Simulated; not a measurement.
The polonium ion Po60+, 24 electrons, occupied as [Ar] 3d6. Method: scalar-relativistic Kohn-Sham, r2SCAN, spin-unpolarised, spherical densities, finite nucleus; meta-GGA in the generalised Kohn-Sham scheme; Fermi nuclear charge, rms radius 5.5628 fm; computed with a radial shooting solver on a logarithmic mesh with Libxc functionals.

Radial electron density D(r) = 4 pi r^2 rho(r):

r (bohr),D(r) (e/bohr)
0.0005973,6.537
0.0006627,7.628
0.0007413,8.994
0.0008225,10.46
0.00092,12.29
0.001021,14.25
0.001142,16.67
0.001267,19.24
0.001417,22.40
0.001572,25.72
0.001759,29.74
0.001952,33.93
0.002183,38.94
0.002422,44.06
0.002709,50.09
0.003006,56.13
0.003362,63.05
0.003731,69.80
0.004173,77.29
0.00463,84.30
0.005179,91.71
0.005747,98.24
0.006428,104.6
0.007132,109.7
0.007978,113.9
0.008852,116.5
0.009901,117.7
0.01099,117.3
0.01229,115.4
0.01363,112.5
0.01525,108.9
0.01692,105.8
0.01893,103.5
0.021,103.2
0.02349,105.7
0.02607,110.8
0.02916,119.2
0.03235,128.8
0.03618,139.4
0.04015,147.5
0.04491,152.3
0.04983,151.5
0.05574,144.5
0.06185,133.3
0.06917,118.7
0.07676,105.9
0.08585,96.55
0.09526,93.75
0.1066,96.68
0.1182,102.2
0.1322,106.6
0.1467,105.2
0.1641,95.63
0.1821,79.86
0.2037,58.86
0.226,39.59
0.2528,22.60
0.2805,11.73
0.3138,4.932
0.3482,1.876
0.3894,0.5465
0.4321,0.1429
0.4833,0.02666
0.5363,0.004414

D(r) has 3 maxima, at r = 0.0101, 0.0467, 0.137 bohr, and minima at 0.0202, 0.0953 bohr, inside which lie 1.89, 11.11 electrons.

Run time: the run behind this took 0.06 s (wall time) on one thread (processor not recorded).
